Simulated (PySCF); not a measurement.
Al2(mu-OMe)2(H)4 (C2H10Al2O2), SMILES C[O][AlH2].C[O][AlH2] (of the two monomers; the molecule is their bridged dimer), neutral, multiplicity 1.

Geometry optimised at PBE-D3(BJ)/def2-SVP. The isomer is the one that the SMILES or the coordinates give; other isomers of the formula were not compared.

These are PBE/def2-TZVP run with PySCF values and carry that method's errors.

Symmetry labels are those of the subgroup C2h that the program uses (full group C2h).

List the valence orbital energies around the gap with their symmetry. (The exact figures need the calculation; the answer reports its results.)


```json
[
 {"orbital": "HOMO−7", "symmetry": "Au", "energy (eV)": "-9.47"},
 {"orbital": "HOMO−6", "symmetry": "Ag", "energy (eV)": "-8.64"},
 {"orbital": "HOMO−5", "symmetry": "Bg", "energy (eV)": "-8.45"},
 {"orbital": "HOMO−4", "symmetry": "Bu", "energy (eV)": "-8.16"},
 {"orbital": "HOMO−3", "symmetry": "Au", "energy (eV)": "-7.60"},
 {"orbital": "HOMO−2", "symmetry": "Ag", "energy (eV)": "-7.45"},
 {"orbital": "HOMO−1", "symmetry": "Bg", "energy (eV)": "-6.76"},
 {"orbital": "HOMO", "symmetry": "Bu", "energy (eV)": "-6.39"},
 {"orbital": "LUMO", "symmetry": "Bu", "energy (eV)": "-1.24"},
 {"orbital": "LUMO+1", "symmetry": "Ag", "energy (eV)": "-0.09"},
 {"orbital": "LUMO+2", "symmetry": "Bg", "energy (eV)": "-0.08"},
 {"orbital": "LUMO+3", "symmetry": "Ag", "energy (eV)": "0.53"}
]
```
